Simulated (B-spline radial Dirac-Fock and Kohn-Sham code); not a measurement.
These are calculated numbers from a B-spline atomic structure program; the model is independent-particle rates on relativistic LDA orbitals of the hole state (multipoles up to L = 3, Coulomb Auger matrix elements, transition energies from Dirac-Fock). Free neutral atoms.

Q: Order these holes by natural width, smallest first.
A. Cr L3 (2p3/2)
B. La M5 (3d5/2)
C. Au L2 (2p1/2)
D. Bh L2 (2p1/2)
E. Sg L3 (2p3/2)

A: A (0.332 eV), B (0.757 eV), C (5.59 eV), E (12.4 eV), D (14.7 eV).
